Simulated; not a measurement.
BH$_{6}$NSn, SMILES `N[BH][SnH3]`. The species carries charge 0 and has multiplicity 1. Sn: def2 effective core potential.

```xyz
9

N    -1.2135    1.0996    0.5900
B    -0.0422    0.4090    0.8449
Sn    0.8515   -0.9173   -0.7369
H    -1.6486    1.7046    1.2688
H    -1.7164    1.0530   -0.2808
H     0.4688    0.5418    1.9192
H     0.9925   -2.5476   -0.2354
H     2.4199   -0.4211   -1.2097
H    -0.1120   -0.9219   -2.1602
```

What are the harmonic wavenumbers in cm⁻¹ at PBE0-D4/def2-TZVP (finite differences of forces, unscaled)? (An estimate is asked.)

The calculation gave: 88, 179, 327, 383, 509, 564, 660, 690, 738, 739, 889, 916, 1140, 1354, 1646, 1896, 1920, 1924, 2610, 3591, 3684.

Is this a minimum?

Yes, all 21 modes are real.

Give the ideal-gas thermochemistry at 298.15 K and 1 bar (rigid rotor, harmonic oscillator; point group Cs, symmetry number 1).

Zero-point energy 158.2 kJ/mol; H(298) − E = 176.1 kJ/mol; entropy 322.0 J/(mol·K), of which translation 171.3, rotation 104.4, vibration 46.3; G(298) − E = 80.1 kJ/mol. Modes under 100 cm⁻¹ are hindered rotations or soft bends, so the harmonic entropy is rough.

Wall times of runs on this molecule (9 atoms): PBE0-D4/def2-TZVP relaxation, 24 s; PBE0-D4/def2-TZVP vibrational analysis, 1.8 min. They ran on 2 threads of Arm Neoverse V2. The hosts were shared, and the program was a development build.
